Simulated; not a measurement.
Results of a calculation; reference values are marked as such.
Species: the rutherfordium ion Rf8+. Configuration: [Hg] 5f10 6p(up 3, down 3). Code: a radial shooting solver on a logarithmic mesh with Libxc functionals. Model: scalar-relativistic Kohn-Sham, PBEsol, spin-polarised, spherical densities, point nucleus; open shells are filled with parallel spins first (spin-orbit coupling, left out, can overturn this in heavy ions).

X-ray form factor f0, the Fourier transform of the density (f0(0) = 96):

sin(theta)/lambda (1/angstrom),f0 (electrons)
0.05,95.387
0.1,93.607
0.15,90.826
0.2,87.287
0.25,83.263
0.3,79.015
0.4,70.671
0.5,63.306
0.6,57.166
0.8,47.822
1,40.989
1.25,34.561
1.5,29.525
2,21.755

Cost: the calculation behind this took 0.47 s of wall time on one thread (processor not recorded).
